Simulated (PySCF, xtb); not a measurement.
B(Cl)(Me)(NMe2) (C₃H₉BClN), SMILES CB(Cl)N(C)C.

GFN2-xTB run with xtb at its own geometry gives an orbital gap of 5.46 eV and a dipole moment of 3.60 D.

Geometry: B3LYP-D3(BJ)/def2-SVP. One conformer was computed; it need not be the lowest.

What does r2SCAN/def2-TZVP (PySCF) give? (Estimate from the structure and the level; the computed values follow.)

gap 6.09 eV (levels -6.20 and -0.10 eV), dipole 2.71 D.
